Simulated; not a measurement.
Compare A (`[CH3][Al]([CH3])[CH2]S`) with its isomer B (`C[CH](C)[AlH][SH]`).

Isolated molecules relaxed with PBE0-D4/def2-TZVP; ΔE leaves out vibrations. CBS: MP2 limit from def2 TZ/QZ plus the TZ coupled-cluster correction, frozen cores. Functionals use def2-TZVPP. B3LYP here is the variant with VWN-RPA as its local correlation; programs differ in this. Each species was taken in one conformer, which may not be the lowest. Close contacts that the SMILES don't draw, and that count in the energies: S···Al 2.52 Å in `[CH3][Al]([CH3])[CH2]S`.

A:

Z-matrix (Å, degrees):
```
C
Al 1 1.956
H 1 1.094 2 111.9
H 1 1.096 2 110.8 3 119.1
H 1 1.094 2 112.2 3 -121.2
C 2 1.959 1 123.7 3 -43.8
C 2 1.962 1 117.8 3 140.9
S 2 2.520 1 112.0 3 89.1
H 6 1.094 2 112.0 1 52.2
H 6 1.096 2 110.4 1 -66.4
H 6 1.094 2 112.9 1 174.0
H 7 1.087 2 127.3 1 156.1
H 7 1.091 2 116.9 1 7.4
H 8 1.344 2 87.8 1 -150.4
```

B:

```xyz
14

C     0.4575    1.6024   -0.2376
C     0.0332    0.1657   -0.5563
C     1.1281   -0.8298   -0.1894
Al   -1.7246   -0.2098    0.2428
S    -2.0188   -1.8903    1.6136
H     0.6510    1.7368    0.8319
H    -0.3004    2.3360   -0.5276
H     1.3836    1.8662   -0.7617
H    -0.1335    0.1064   -1.6426
H     2.0731   -0.5838   -0.6883
H     0.8700   -1.8545   -0.4709
H     1.3291   -0.8267    0.8871
H    -3.0081    0.6787   -0.0308
H    -0.7401   -2.2973    1.5298
```

Problem. Which is lower in electronic energy at CCSD(T)/CBS, and by how much? (Estimate.)

Solution. The calculation gave: B, by 12.3 kcal/mol.

Problem. Give E(B) − E(A) in kcal/mol with CCSD/def2-TZVPP, PBE-D4, B3LYP-D4, PBE0-D4, CCSD(T)/def2-SVP, CCSD(T)/def2-TZVPP, ωB97M-V. (Estimate.)

Solution. Computed: CCSD/def2-TZVPP -13.5, PBE-D4 -10.3, B3LYP-D4 -12.0, PBE0-D4 -11.5, CCSD(T)/def2-SVP -19.1, CCSD(T)/def2-TZVPP -12.7, ωB97M-V -11.1. None reverses the order clearly.

Problem. Does the order hold for the free energy at 298.15 K (harmonic terms from PBE0-D4)? (An estimate is asked.)

Solution. The calculation gave: Yes: G(B) − G(A) = -10.5 kcal/mol, for one conformer each. Modes under 60 cm⁻¹, often nearly free rotors, make the harmonic entropy too high.

Largest T1 diagnostic: 0.010.

Leaving LDA and LC-ωPBE aside and taking each functional with its dispersion term where it has one, the values, not all of them listed here, spread over 3.7 kcal/mol, from BHLYP-D4 to r2SCAN-D4. LDA lies −1.0 kcal/mol from PBE without D4. In def2-TZVPP, CCSD(T) changes the Hartree–Fock value by +4.5 kcal/mol (the triples alone add +0.8 kcal/mol) and MP2 changes it by +4.8 kcal/mol.

Wall-clock times of runs on species here (14 atoms): PBE-D4/def2-TZVPP single point (2 runs), 3.3 to 4 s each; PBE0-D4/def2-TZVPP single point (2 runs), 4.2 to 4.7 s each; r2SCAN-D4/def2-TZVPP single point (2 runs), 6.5 to 7.5 s each; B97M-V/def2-TZVPP single point (2 runs), 12 to 15 s each; PBE0-D4/def2-TZVP relaxation (2 runs), 32 to 34 s each; CCSD(T)/def2-TZVPP single point (2 runs), 14 to 15 min each. They ran on 4 threads of Arm Neoverse V1 or Arm Neoverse V2. The hosts were shared with other jobs. The program was a development build.
